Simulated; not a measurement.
## What each rung costs, and what it gives

Saddle point of C₂H₈AlN, closed shell (C₂H₈AlN ([CH3][CH2][AlH][NH2]) → AlNH₂ ([NH][AlH]) + C₂H₆ (CC); bonds formed: C2–H5; bonds broken: Al1–C2, N4–H5), PBE0-D4/def2-TZVP structure:

```csv
atom,x (Å),y (Å),z (Å)
Al1,-1.2802,-0.7116,0.6275
C2,0.1378,0.7860,-0.0226
C3,1.5260,0.1646,0.0859
N4,-1.7710,-0.8970,-0.9744
H5,-0.7014,0.1211,-0.7936
H6,-1.1746,-0.9551,2.1851
H7,0.1248,1.6052,-0.7482
H8,-0.1520,1.2915,0.9154
H9,2.2978,0.9070,0.3044
H10,1.7914,-0.3347,-0.8482
H11,1.5806,-0.5907,0.8777
H12,-2.3794,-1.3862,-1.6090
```

Barriers are electronic and count from the start structure reached by relaxing down the imaginary mode.

Basis: as named in each row; cores frozen in the correlated methods. B3LYP uses VWN-RPA correlation. Extrapolation: Hartree–Fock as exp(−7.88 √X), correlation as X^−2.97.

Times are rough, for one single point on 4 threads of a shared host (AMD EPYC 9R45).

The estimate by CCSD(T) at an estimated basis limit (MP2 extrapolated from triple and quadruple zeta, plus CCSD(T) − MP2 in triple zeta) is 3.146 eV.

| method | basis | time (s) | barrier (eV) | method less estimate |
| --- | --- | --- | --- | --- |
| HF | STO-3G | under 1 | 6.554 | 3.409 |
| PBE-D4 | STO-3G | under 1 | 4.331 | 1.186 |
| SPW92 | def2-SVP | under 1 | 2.599 | -0.547 |
| B3LYP-D4 | 6-31G | under 1 | 3.431 | 0.285 |
| PBE-D4 | def2-SVP | under 1 | 2.783 | -0.363 |
| PBE0-D4 | def2-SVP | under 1 | 3.087 | -0.058 |
| SPW92 | def2-TZVPP | under 1 | 2.608 | -0.537 |
| PBE-D4 | def2-TZVPP | under 1 | 2.796 | -0.349 |
| BLYP-D4 | def2-TZVPP | under 1 | 2.916 | -0.230 |
| BHLYP-D4 | def2-TZVPP | 1 | 3.437 | 0.291 |
| B3LYP-D4 | def2-TZVPP | 1 | 3.128 | -0.018 |
| PBE0-D4 | def2-TZVPP | 1 | 3.066 | -0.080 |
| CAM-B3LYP-D4 | def2-TZVPP | 1 | 3.238 | 0.093 |
| wB97M-V | def2-SVP | 1 | 3.214 | 0.068 |
| r2SCAN-D4 | def2-TZVPP | 1 | 2.971 | -0.175 |
| CCSD(T) | def2-SVP | 2 | 3.293 | 0.148 |
| r2SCAN0-D4 | def2-TZVPP | 2 | 3.162 | 0.017 |
| B2PLYP | def2-TZVPP | 2 | 3.143 | -0.002 |
| PBE-QIDH | def2-TZVPP | 2 | 3.190 | 0.045 |
| RPA on PBE | def2-TZVPP | 3 | 3.142 | -0.003 |
| wB97X-V | def2-TZVPP | 3 | 3.264 | 0.118 |
| B97M-V | def2-TZVPP | 3 | 3.164 | 0.019 |
| wB97M-V | def2-TZVPP | 3 | 3.195 | 0.050 |
| MP2 | def2-QZVPP | 9 | 3.055 | -0.090 |
| CCSD(T) | def2-TZVPP | 28 | 3.183 | 0.037 |

All methods are single points on the PBE0-D4 structures.

T1 diagnostic: at most 0.021.

Labels in which every atom is bracketed show which atoms are joined, not bond orders.
